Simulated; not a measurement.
Reactions of CH₇GaN₂ (`[CH3][Ga]([NH2])[NH2]`).

Calculated with an electronic-structure code (gas phase, PBE0-D4/def2-TZVP geometries, no zero-point term in ΔE). CCSD(T)/CBS is the MP2 limit (def2-TZVPP, def2-QZVPP) plus CCSD(T) − MP2 in def2-TZVPP, frozen cores. This one scheme is used for every species. DFT in def2-TZVPP. B3LYP here is the variant with VWN-RPA as its local correlation; programs differ in this. For Ga, Ge outer-core shells are correlated without core-valence functions, which leaves a few kJ/mol of doubt a bond. Scalar relativity is left out up to krypton. One conformer a species, not always the lowest. Close contacts that the SMILES don't draw, and that count in the energies: H···Al 1.99 Å in `F[B]1[CH2][AlH]1`; H···Al 1.95 Å in `C[B]1[CH2][AlH]1`.

```
                                                                                     reaction  CCSD/CBS(def2) (kJ/mol)  B3LYP-D4 (kJ/mol)
                                       `[CH3][Ga]([NH2])[NH2]` + H₂ → `[NH2][GaH][NH2]` + CH₄                      -35                -39
`[CH3][Ga]([NH2])[NH2]` + `O[SiH2][GeH2][SH]` → `[CH3][Ga]([NH2])[SH]` + `[NH2][GeH2][SiH2]O`                      -10                -17
                               `[CH3][Ga]([NH2])[NH2]` + CH₃OH → `C[O][Ga]([NH2])[NH2]` + CH₄                      -59                -66
                                       `[CH3][Ga]([NH2])[NH2]` + H₂ → `[CH3][GaH][NH2]` + NH₃                       17                 13
                               `[CH3][Ga]([NH2])[NH2]` + CH₃OH → `C[O][Ga]([CH3])[NH2]` + NH₃                      -21                -28
                              `[CH3][Ga]([NH2])[NH2]` + `CON` → `C[O][Ga]([CH3])[NH2]` + `NN`                      -61                -61
                                  `[CH3][Ga]([NH2])[NH2]` + H–F → `[NH2][Ga]([NH2])[F]` + CH₄                      -96               -108
                             `[CH3][Ga]([NH2])[NH2]` + `N=CF` → `C/N=C\F` + `[NH2][GaH][NH2]`                       57                 47
    `[CH3][Ga]([NH2])[NH2]` + `F[B]1[CH2][AlH]1` → `[NH2][Ga]([NH2])[F]` + `C[B]1[CH2][AlH]1`                        4                  4
                                 `[CH3][Ga]([NH2])[NH2]` + H₂O → `[NH2][Ga]([NH2])[OH]` + CH₄                      -62                -68
```

(1) Give the CCSD(T)/CBS values in the same order. (Best estimate.)

Largest T1 diagnostic: 0.014, for `F[B]1[CH2][AlH]1`.

## Answers

(1) The program gave: -31, -13, -59, 20, -22, -59, -94, 57, 3, -61 kJ/mol.

Wall times of runs on species here (2 to 13 atoms): PBE0-D4/def2-TZVPP single point (22 runs), 0.05 to 12 s each on 2 to 4 threads, plus one NVIDIA H100 GPU for one of the runs; CCSD(T)/def2-TZVPP single point (22 runs), 0.1 s to 7.4 min each on 2 to 4 threads, plus one NVIDIA H100 GPU for 4 of the runs; PBE0-D4/def2-TZVP relaxation (22 runs), 0.15 s to 9 min each on 2 to 4 threads, plus one NVIDIA H100 GPU for 2 of the runs; PBE0-D4/def2-TZVP vibrational analysis (20 runs), 0.15 s to 8.5 min each on 2 to 4 threads, plus one NVIDIA H100 GPU for 2 of the runs. They ran on various AMD EPYC, Arm Neoverse and Intel Xeon processors (where recorded). Some hosts and some GPUs were shared, and the program was a development build.
